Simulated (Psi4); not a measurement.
Psi4 was given this input:
```
memory 2 GB

molecule {
0 6
C    -1.45006822   -1.07167082   -0.63158736
C    -0.25920185   -0.56808578   -0.50436756
C     0.13180099    0.47529935    0.45030056
C     1.36582743    0.95156397    0.53475037
H    -2.41592108   -0.96137587   -0.19544851
H     0.55153888   -0.91673113   -1.13669287
H    -0.65429776    0.84357236    1.09483111
H     2.15903411    0.59378581   -0.10123445
H     1.62949575    1.71810851    1.24396860
}

set {
  basis sto-3g
  reference uks
}

energy('r2scan')
print_variables()
```

**Question.** What does this run give for the nuclear repulsion energy, number of basis functions, dipole moment, <S^2>?

**Answer.** 
```json
{
 "nuclear_repulsion_energy": "97.4330 Eh",
 "number_of_basis_functions": "25",
 "dipole_moment": "0.34 D",
 "<S^2>": "8.768"
}
```

The dipole moment and <S^2> belong to the sextet set in the input, a highly excited spin state: the ground state of this butadienyl radical (C4H5) is a doublet.
